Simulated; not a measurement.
Pa38+, configuration [Kr] 4d10 4f7.

Method: scalar-relativistic Kohn-Sham, PBE, spin-polarised, spherical densities, point nucleus; open shells are filled with parallel spins first (spin-orbit coupling, left out, can overturn this in heavy ions); computed with a radial shooting solver on a logarithmic mesh with Libxc functionals.

Energy parts (hartree):
total: -26399.9440
kinetic: 31075.8483
electron-nucleus: -63929.6372
Hartree: 6859.3832
exchange-correlation: -405.5383

Orbitals (lengths in bohr, moments of r in powers of bohr):
orbital,occ.,eigenvalue (hartree),<1/r>
1s up,1,-4207.834,120.7
1s down,1,-4207.835,120.7
2s up,1,-826.4000,28.41
2s down,1,-826.3857,28.41
2p up,3,-697.4695,23.82
2p down,3,-697.4568,23.82
3s up,1,-246.7601,10.51
3s down,1,-246.3778,10.52
3p up,3,-210.8135,9.216
3p down,3,-210.4094,9.230
3d up,5,-179.4002,8.560
3d down,5,-179.0891,8.573
4s up,1,-97.76972,4.761
4s down,1,-97.22447,4.748
4p up,3,-85.43055,4.249
4p down,3,-84.92566,4.236
4d up,5,-73.23321,3.907
4d down,5,-72.73044,3.893
4f up,7,-60.97347,3.632
4f down,0,-60.38296,3.621
5s up,0,-50.99016,2.525
5s down,0,-50.74585,2.514
5p up,0,-45.98785,2.304
5p down,0,-45.77179,2.295

The highest occupied level is 4f up at -1659.2 eV. The density falls to 0.001 e/bohr^3 at r = 1.01 bohr. Spin moment in Bohr magnetons: 7. Summed over all electrons, <r^2> = 3.592 bohr^2, which gives a Langevin (diamagnetic) susceptibility term of -2.85 x 10^-6 cm^3/mol.

Run time: the calculation behind this needed 0.31 s (wall time) on one thread of Arm Neoverse N1. The host was shared, so the time is rough.
